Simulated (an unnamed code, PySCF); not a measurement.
H$_{3}$BF$_{2}$Si (SMILES FB(F)[SiH3]), singlet, geometry from GFN2-xTB. Base run: CASSCF(4,4)/STO-3G (PySCF).

Input for PySCF:
```python
from pyscf import gto, scf, mcscf
import numpy

mol = gto.Mole()
mol.atom = '''
    B    -0.41716568    0.23206616   -0.27377458
    F    -1.60242112   -0.32401038   -0.45036424
    F    -0.34519680    1.42040412   -0.84679148
    Si    1.07976019   -0.60868293    0.71986578
    H     1.64365461    0.29810122    1.72553149
    H     2.18232318   -0.97353314   -0.17758990
    H     0.67176937   -1.83088150    1.41721193
'''
mol.basis = 'sto-3g'
mol.verbose = 4
mol.build()

mf = scf.RHF(mol)
mf.kernel()
mc = mcscf.CASSCF(mf, 4, 4)
mc.fix_spin_(ss=0.0)
mc.kernel()
occ = numpy.linalg.eigvalsh(mc.fcisolver.make_rdm1(mc.ci, mc.ncas, mc.nelecas))[::-1]
ss = mc.fcisolver.spin_square(mc.ci, mc.ncas, mc.nelecas)[0]
print('natural occupations', occ.round(4), ' <S^2>', round(ss, 4))
```

Programs used: unnamed code, PySCF; a row that names a program was run with it.

Variants of this job, named by their change:

```csv
change,ΔE vs base (kcal/mol),natural occupations,<S^2> of the state
base,0.000,1.99 1.98 0.02 0.01,0.00
state_average = 2 states,7.08,-,-
start = MP2 natural orbitals,-6.46,1.98 1.98 0.02 0.02,0.00
"code = unnamed; correction = SC-NEVPT2, all electrons",-64.6,-,-
code = unnamed,-6.45,-,-
"active space = 6 electrons, 7 orbitals",-14.45,1.98 1.97 1.97 0.03 0.02 0.02 0.00,0.00
"active space = 6 electrons, 8 orbitals",___,___,0.00
correction = SC-NEVPT2,___,1.99 1.98 0.02 0.01,0.00
orbitals = fixed (CASCI); correction = SC-NEVPT2,___,___,0.00
solver = newton,2.66,1.99 1.98 0.02 0.01,0.00
"active space = 6 electrons, 6 orbitals",-13.25,1.99 1.98 1.97 0.03 0.02 0.02,0.00
```

**Question.** Fill in the missing entries.

**Answer.** 
- active space = 6 electrons, 8 orbitals, ΔE vs base (kcal/mol): -17.39
- active space = 6 electrons, 8 orbitals, natural occupations: 1.98 1.97 1.97 0.03 0.02 0.02 0.00 0.00
- correction = SC-NEVPT2, ΔE vs base (kcal/mol): -65.5
- orbitals = fixed (CASCI); correction = SC-NEVPT2, ΔE vs base (kcal/mol): -62.63
- orbitals = fixed (CASCI); correction = SC-NEVPT2, natural occupations: 2.00 1.99 0.01 0.00

Active orbitals are taken around the Fermi level unless the row says otherwise; CASSCF can end in different local minima, and two programs can end on different orbitals. State-averaged rows give the lowest state.

The unnamed code warned in this series: other orbitals give a lower active-space energy.
